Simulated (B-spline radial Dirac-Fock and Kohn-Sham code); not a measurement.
The computed values come from a radial finite-basis atomic code: relaxed Dirac-Fock hole states (ΔSCF) with Breit and QED corrections and a finite nucleus. Correlation and solid-state effects are left out.

Question: An atom or ion in its tabulated ground configuration has these computed binding energies (the last is its least bound level). Which is it?

| level | binding energy (eV) |
| --- | --- |
| 1s | 108428.5 |
| 2s | 21526.3 |
| 3p1/2 | 6313.3 |
| 4s | 2766.0 |
| 4p1/2 | 2610.6 |
| 4p3/2 | 2388.6 |
| 4f | 1802.6 |

Answer: Ac⁴⁰⁺: Z = 89 with 49 electrons, [Kr] 4d10 4f3. The hydrogen-like estimate √(E/Ry) = 89.3 for the K level lies 0.3 above Z (screening lowers it, relativity raises it); the outermost level, at 1802.6 eV, points to the charge.

Question: An atom or ion in its tabulated ground configuration has these computed binding energies (the last is its least bound level). Which is it?

```csv
level,binding energy (eV)
K,108965.5
L2,21295.7
M2,6825.9
M5,5379.5
N1,3181.4
N3,2787.6
"N4,5",2521.3
```

Answer: Ac⁴⁶⁺: Z = 89 with 43 electrons, [Kr] 4d7. The hydrogen-like estimate √(E/Ry) = 89.5 for the K level lies 0.5 above Z (screening lowers it, relativity raises it); the outermost level, at 2521.3 eV, points to the charge.

Question: An atom or ion in its tabulated ground configuration has these computed binding energies (the last is its least bound level). Which is it?

```tsv
level	binding energy (eV)
1s	157799.3
3p1/2	8721.8
3d5/2	6004.5
4p1/2	3010.9
4f5/2	1668.1
5p1/2	1330.0
5d	1020.6
```

Answer: Rf³²⁺: Z = 104 with 72 electrons, [Xe] 4f14 5d4. The hydrogen-like estimate √(E/Ry) = 107.7 for the K level lies 3.7 above Z (screening lowers it, relativity raises it); the outermost level, at 1020.6 eV, points to the charge.

Question: An atom or ion in its tabulated ground configuration has these computed binding energies (the last is its least bound level). Which is it?

| level | binding energy (eV) |
| --- | --- |
| K | 47496.4 |
| L2 | 7976.1 |
| M3 | 2066.7 |
| M4 | 1753.5 |
| M5 | 1727.2 |
| N2 | 852.7 |
| N4,5 | 697.8 |

Answer: Sm²²⁺: Z = 62 with 40 electrons, [Kr] 4d4. The hydrogen-like estimate √(E/Ry) = 59.1 for the K level lies 2.9 below Z (screening lowers it, relativity raises it); the outermost level, at 697.8 eV, points to the charge.

Question: An atom or ion in its tabulated ground configuration has these computed binding energies (the last is its least bound level). Which is it?

```
level  binding energy (eV)
    K             131921.6
   L1              30540.8
   L2              29743.7
   L3              25227.8
   M1              12016.4
   M2              11692.6
   M3              10489.1
```

Answer: Am⁷⁷⁺: Z = 95 with 18 electrons, [Ne] 3s2 3p6. The hydrogen-like estimate √(E/Ry) = 98.5 for the K level lies 3.5 above Z (screening lowers it, relativity raises it); the outermost level, at 10489.1 eV, points to the charge.
